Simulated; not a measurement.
Relaxation of a periodic cell of 19 atoms, B9N9O (surface hBN monolayer, adsorbate O), to a largest force component of 0.08 eV/Å in at most 25 steps.

Method: DFT PBE-D3(BJ), scalar-relativistic, plane waves, PAW. Settings: cutoff 420 eV, k mesh 2x2x1, fermi-dirac smearing 0.05 eV, spin collinear.

```xyz
19
Lattice="7.5300 0.0000 0.0000 -3.7650 6.5212 0.0000 0.0000 0.0000 11.0000" Properties=species:S:1:pos:R:3
B 0.000 0.000 1.000
N 1.255 0.725 1.000
B -1.255 2.174 1.000
N 0.000 2.898 1.000
B -2.510 4.347 1.000
N -1.255 5.072 1.000
B 2.510 0.000 1.000
N 3.765 0.725 1.000
B 1.255 2.174 1.000
N 2.510 2.898 1.000
B 0.000 4.347 1.000
N 1.255 5.072 1.000
B 5.020 0.000 1.000
N 6.275 0.725 1.000
B 3.765 2.174 1.000
N 5.020 2.898 1.000
B 2.510 4.347 1.000
N 3.765 5.072 1.000
O 3.793 4.284 2.160
```

Q: Where does it end, and by what steps?

A: The run converged. Limits of this set-up: slab without dipole correction. After 9 steps the energy has fallen by 2.587 eV; O19 moved furthest, 0.74 Å.

```json
{"step": "0", "energy less start (eV)": "0.0000", "largest force component (eV/Å)": "6.610", "accepted": "yes"}
{"step": "1", "energy less start (eV)": "-1.4419", "largest force component (eV/Å)": "3.111", "accepted": "yes"}
{"step": "2", "energy less start (eV)": "-2.0023", "largest force component (eV/Å)": "0.720", "accepted": "yes"}
{"step": "3", "energy less start (eV)": "-2.0842", "largest force component (eV/Å)": "0.332", "accepted": "yes"}
{"step": "4", "energy less start (eV)": "-2.1978", "largest force component (eV/Å)": "0.768", "accepted": "yes"}
{"step": "5", "energy less start (eV)": "-2.4127", "largest force component (eV/Å)": "1.050", "accepted": "yes"}
{"step": "6", "energy less start (eV)": "-2.3655", "largest force component (eV/Å)": "1.973", "accepted": "no"}
{"step": "7", "energy less start (eV)": "-2.5399", "largest force component (eV/Å)": "0.404", "accepted": "yes"}
{"step": "8", "energy less start (eV)": "-2.5813", "largest force component (eV/Å)": "0.123", "accepted": "yes"}
{"step": "9", "energy less start (eV)": "-2.5865", "largest force component (eV/Å)": "0.052", "accepted": "yes"}
```

```xyz
19
Lattice="7.5300 0.0000 0.0000 -3.7650 6.5212 0.0000 0.0000 0.0000 11.0000" Properties=species:S:1:pos:R:3
B -0.031 0.033 0.985
N 1.233 0.698 0.983
B -1.285 2.157 0.923
N -0.019 2.869 0.935
B -2.492 4.297 1.336
N -1.258 5.047 1.013
B 2.495 -0.041 0.977
N 3.744 0.696 0.911
B 1.230 2.148 0.957
N 2.487 2.870 0.983
B -0.035 4.321 0.923
N 1.224 5.043 0.867
B 4.992 -0.024 0.882
N 6.249 0.705 0.867
B 3.758 2.146 0.977
N 5.004 2.853 1.014
B 2.431 4.297 0.985
N 3.690 5.075 1.138
O 4.260 4.745 2.503
```

Time of the run: 92 s on 1 thread of Intel(R) Xeon(R) 6975P-C (Granite Rapids), with other jobs on the host, peak memory 0.95 GiB.
